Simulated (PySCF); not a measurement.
GaH₆OP, neutral, multiplicity 1. Atoms are numbered in the order given.

```xyz
9

Ga    -0.6053    -0.0475     0.6458
H     -0.0434    -0.9871     1.7791
H     -1.9776    -0.1994    -0.0971
O      0.0772     1.6406     0.5360
H      0.7704     1.8151     1.1846
P      1.0025    -0.6840    -1.4198
H      2.3671    -0.3652    -1.1920
H      0.7819     0.2101    -2.4984
H      1.2116    -1.8651    -2.1867
```
Charge 0, spin multiplicity 1.

Coordinates come from a B3LYP-D3(BJ)/def2-SVP optimisation. The structure was generated by enumeration; whether it is a known compound was not checked.

Computed with CAM-B3LYP/def2-TZVPD (PySCF).

Mulliken values depend strongly on the basis, most of all with diffuse functions as here. ESP charges are fitted to the potential on shells at 1.4 to 2.0 van der Waals radii. Atomic charges (e):

```json
[
 {"atom": "Ga1", "IAO": "0.53", "Mulliken": "0.52", "ESP fit": "0.60", "meta-Löwdin": "0.38"},
 {"atom": "H2", "IAO": "-0.17", "Mulliken": "-0.18", "ESP fit": "-0.23", "meta-Löwdin": "-0.10"},
 {"atom": "H3", "IAO": "-0.15", "Mulliken": "-0.16", "ESP fit": "-0.19", "meta-Löwdin": "-0.09"},
 {"atom": "O4", "IAO": "[?]", "Mulliken": "-0.56", "ESP fit": "-0.73", "meta-Löwdin": "-0.76"},
 {"atom": "H5", "IAO": "[?]", "Mulliken": "0.27", "ESP fit": "0.36", "meta-Löwdin": "0.32"},
 {"atom": "P6", "IAO": "0.26", "Mulliken": "-0.17", "ESP fit": "0.00", "meta-Löwdin": "0.18"},
 {"atom": "H7", "IAO": "[?]", "Mulliken": "0.10", "ESP fit": "0.06", "meta-Löwdin": "0.02"},
 {"atom": "H8", "IAO": "[?]", "Mulliken": "0.10", "ESP fit": "0.08", "meta-Löwdin": "0.03"},
 {"atom": "H9", "IAO": "[?]", "Mulliken": "0.09", "ESP fit": "0.05", "meta-Löwdin": "0.02"}
]
```

Problem. Fill in the missing entries. (An estimate is asked for; the answer gives what the named calculation found.)

Solution. 
- O4, IAO: -0.81
- H5, IAO: 0.34
- H7, IAO: 0.00
- H8, IAO: 0.01
- H9, IAO: -0.01
